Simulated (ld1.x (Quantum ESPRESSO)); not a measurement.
PBE ultrasoft dataset for Ta, fully relativistic all-electron reference.

* Element: tantalum (Ta)
* Generator: ld1.x (Quantum ESPRESSO) 7.5
* Type: ultrasoft
* Functional: PBE
* Relativity: fully relativistic
* Frozen core: [Xe] 4f14
* Valence charge: 5
* Reference configuration: 5d3 6s2 6p0
* Partial waves: 6s (bound): rcut 1.95, rcutus 2.45 bohr; 6s channel at 0.05 Ry: rcut 1.95, rcutus 2.45 bohr; 6p (bound, empty): rcut 2.15, rcutus 2.75 bohr; 6p channel at 1.95 Ry: rcut 2.15, rcutus 2.75 bohr; 5d (bound): rcut 2.10, rcutus 2.40 bohr; 5d channel at 1.2 Ry: rcut 2.10, rcutus 2.40 bohr
* Local potential: all-electron potential smoothed inside 1.80 bohr (lloc = -1)
* Core correction: Bessel-smoothed model core inside 1.60 bohr
* Augmentation charge: PSQ, inside the norm-conserving radii

Open shells are filled in proportion to 2j + 1 (rel_dist='average').

(1) Is a potential produced?

Results:

(1) No. ld1.x (Quantum ESPRESSO) 7.5 stopped with "run_pseudo: Errors in PS-KS equation": the pseudo-atom solver did not find the valence states with the expected number of nodes, which is the usual sign of a ghost state. Before that it printed "Warning: n=1, l=0 expected 0 nodes, found 1".

The run behind this lasted 1.2 s of wall time on one thread (processor not recorded).
